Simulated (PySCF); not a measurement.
Be(Me)2 (C₂H₆Be), SMILES [CH3][Be][CH3]. Atoms are numbered in the order given.

```xyz
9

Be     0.0000     0.0000     0.0000
C      0.0000     0.0000    -1.6807
H      0.8834     0.4978    -2.0961
H     -0.8728     0.5162    -2.0961
H     -0.0106    -1.0140    -2.0961
C      0.0000     0.0000     1.6807
H      0.8834    -0.4978     2.0961
H     -0.8728    -0.5162     2.0961
H     -0.0106     1.0140     2.0961
```

The structure is a stationary point at r2SCAN-D4/def2-TZVP. The isomer is the one that the SMILES or the coordinates give; other isomers of the formula were not compared.

Method: PBE/def2-TZVPD (PySCF).

Mulliken values depend strongly on the basis, most of all with diffuse functions as here. Atomic charges (e):

```json
[
 {"atom": "Be1", "IAO": "1.36", "meta-Löwdin": "…", "Mulliken": "0.16"},
 {"atom": "C2", "IAO": "-1.13", "meta-Löwdin": "…", "Mulliken": "-0.36"},
 {"atom": "H3", "IAO": "0.15", "meta-Löwdin": "…", "Mulliken": "0.09"},
 {"atom": "H4", "IAO": "0.15", "meta-Löwdin": "…", "Mulliken": "0.09"},
 {"atom": "H5", "IAO": "0.15", "meta-Löwdin": "…", "Mulliken": "0.09"},
 {"atom": "C6", "IAO": "-1.13", "meta-Löwdin": "…", "Mulliken": "-0.36"},
 {"atom": "H7", "IAO": "0.15", "meta-Löwdin": "…", "Mulliken": "0.09"},
 {"atom": "H8", "IAO": "0.15", "meta-Löwdin": "…", "Mulliken": "0.09"},
 {"atom": "H9", "IAO": "0.15", "meta-Löwdin": "…", "Mulliken": "0.09"}
]
```

Question: Complete the blanks. (The exact figures need the calculation; the answer reports its results.)

Answer: 
- Be1, meta-Löwdin: 1.21
- C2, meta-Löwdin: -0.98
- H3, meta-Löwdin: 0.12
- H4, meta-Löwdin: 0.12
- H5, meta-Löwdin: 0.12
- C6, meta-Löwdin: -0.98
- H7, meta-Löwdin: 0.12
- H8, meta-Löwdin: 0.12
- H9, meta-Löwdin: 0.12
